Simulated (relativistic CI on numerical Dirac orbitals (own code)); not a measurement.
Ra LI: computed level list

Method of calculation: Dirac-Coulomb-Breit CI, KLI orbitals optimised for each configuration, a model potential for QED, unscaled Slater integrals (own radial code, finite nucleus).

CI space (outside the closed core [Ar] 3d10): 4s²4p⁶4d², 4s²4p⁶4d4f, 4s²4p⁵4d³, 4s²4p⁵4d²4f, 4s4p⁶4d³, 4s4p⁶4d²4f, 4s²4p⁶4d5s, 4s²4p⁶4f5s, 4s²4p⁶4d5p, 4s²4p⁶4d5d, 4p⁶4d³4f, 4s²4p⁵4d²5s, 4s²4p⁶4d5f, 4s4p⁶4d4f5s, 4s²4p⁶4d5g, 4s²4p⁶5s5p, 4s²4p⁵4d²5d, 4s4p⁶4d²5s, 4s²4p⁶4d6s, 4s²4p⁶4d6d, 4s²4p⁶4f², 4s²4p⁵4f³, 4s4p⁶4f³, 4p⁶4d⁴, 4p⁵4d⁵, 4p⁵4d⁴4f, 4s²4p⁶4f5p, 4s²4p⁵4f²5p, 4s4p⁶4f²5p, 4s²4p⁶5s², 4s²4p⁵4f5s², 4s4p⁶4f5s², 4s²4p⁶5p², 4s²4p⁵4f5p², 4s4p⁶4f5p², 4p⁶4d³5s, 4p⁵4d⁴5s, 4p⁵4d³4f5s, 4s4p⁶4d5s², 4s4p⁵4d4f5s², 4p⁶4d4f5s². Double excitations out of closed p, d and f shells are left out; levels of such configurations are missing from the list, as are those of other unlisted configurations, and high levels can miss mixing partners. These lack a partner that the ground configuration has and come out too high: 4s²4p⁵4d²5s, 4s²4p⁵4d²5d, 4s4p⁶4d²5s.

The lowest level is 4s²4p⁶4d² ³F2, with 72 % of that term; Hund's rules for 4s²4p⁶4d² give ³F with J = 2, in agreement.

```
No.  Configuration  Term  J  E (cm⁻¹)   %  Landé g  Lifetime (s)        jj configuration (%)
  1      4s²4p⁶4d²    ³F  2         0  72    0.770                              4d3/2^2 (99)
  2      4s²4p⁶4d²    ³P  0     94263  68               1.30e-01                4d3/2^2 (99)
  3      4s²4p⁶4d²    ³F  3    368094  99    1.076      1.09e-06            4d3/2 4d5/2 (99)
  4      4s²4p⁶4d²    ³P  2    409475  50    1.170      2.28e-06            4d3/2 4d5/2 (99)
  5      4s²4p⁶4d²    ³P  1    425102  99    1.495      1.98e-06            4d3/2 4d5/2 (99)
  6      4s²4p⁶4d²    ¹G  4    425855  72    1.062      6.08e-04            4d3/2 4d5/2 (99)
  7      4s²4p⁶4d²    ³F  4    769875  72    1.174      8.24e-07                4d5/2^2 (99)
  8      4s²4p⁶4d²    ¹D  2    802918  47    1.205      7.83e-07                4d5/2^2 (99)
  9      4s²4p⁶4d²    ¹S  0    905634  68               5.36e-07                4d5/2^2 (99)
 10      4s²4p⁵4d³   ³D°  2   1707368  27    1.097      9.03e-11        4p3/2^3 4d3/2^3 (97)
 11      4s²4p⁵4d³   ⁵D°  1   1731687  27    1.012      6.31e-11        4p3/2^3 4d3/2^3 (94)
 12      4s²4p⁵4d³   ⁵D°  0   1746268  49               3.03e-09        4p3/2^3 4d3/2^3 (97)
 13      4s²4p⁵4d³   ³F°  3   1759849  25    1.063      2.09e-10        4p3/2^3 4d3/2^3 (98)
 14      4s²4p⁵4d³   ⁵F°  3   2029938  37    1.282      1.31e-10  4p3/2^3 4d3/2^2 4d5/2 (97)
 15      4s²4p⁵4d³   ⁵S°  2   2056307  29    1.556      8.74e-11  4p3/2^3 4d3/2^2 4d5/2 (97)
 16      4s²4p⁵4d³   ⁵G°  4   2059538  32    1.195      2.11e-10  4p3/2^3 4d3/2^2 4d5/2 (97)
 17      4s²4p⁵4d³   ⁵D°  2   2081277  38    1.073      6.02e-11  4p3/2^3 4d3/2^2 4d5/2 (96)
 18      4s²4p⁵4d³   ⁵D°  1   2088184  40    0.981      6.43e-11  4p3/2^3 4d3/2^2 4d5/2 (98)
 19      4s²4p⁵4d³   ³G°  5   2098280  32    1.148      9.76e-11  4p3/2^3 4d3/2^2 4d5/2 (97)
 20      4s²4p⁵4d³   ³P°  0   2101390  39               9.77e-11  4p3/2^3 4d3/2^2 4d5/2 (95)
 21      4s²4p⁵4d³   ³G°  3   2102043  44    1.019      8.31e-11  4p3/2^3 4d3/2^2 4d5/2 (97)
 22      4s²4p⁵4d³   ³F°  4   2103399  30    1.094      1.22e-10  4p3/2^3 4d3/2^2 4d5/2 (97)
 23      4s²4p⁵4d³   ³H°  6   2106704  43    1.113      8.79e-03  4p3/2^3 4d3/2^2 4d5/2 (99)
 24      4s²4p⁵4d³   ³G°  4   2139244  33    1.095      2.58e-10  4p3/2^3 4d3/2^2 4d5/2 (98)
 25      4s²4p⁵4d³   ³D°  2   2145516  32    1.200      1.30e-10  4p3/2^3 4d3/2^2 4d5/2 (97)
 26      4s²4p⁵4d³   ³S°  1   2146554  33    1.622      4.50e-11  4p3/2^3 4d3/2^2 4d5/2 (97)
 27      4s²4p⁵4d³   ³G°  3   2151667  26    1.150      8.76e-11  4p3/2^3 4d3/2^2 4d5/2 (96)
 28      4s²4p⁵4d³   ³G°  5   2183576  31    1.075      2.96e-10  4p3/2^3 4d3/2^2 4d5/2 (98)
 29      4s²4p⁵4d³   ³G°  3   2209125  47    0.839      3.01e-12  4p3/2^3 4d3/2^2 4d5/2 (66)
 30      4s²4p⁵4d³   ³F°  4   2216987  36    1.206      7.66e-10  4p3/2^3 4d3/2^2 4d5/2 (95)
```

Energies count from the lowest computed level; ° marks odd parity; lifetimes are radiative, by E1, M1, E2, M2, E3 decay to levels of this space only. Filled j subshells are mostly left out of the jj labels.

The mean weight of the leading LS term, summed over parents, in these 30 levels is 46 %, and that of the leading jj configuration (from the same eigenvectors) 96 %, so jj coupling describes them better and the LS labels are nominal.

At this charge energies of transitions that change n are usually good to better than 1 %, and those within a shell (Δn = 0) to a few per cent.

LS names give the leading component of a level, which can be under half, so a name can repeat, a term be missing and a line seem to break the LS rules.

Cost: the run behind this needed 19 s (wall time) on one thread of Intel Xeon Platinum 8259CL (Skylake/Cascade Lake). The host was shared with other jobs.
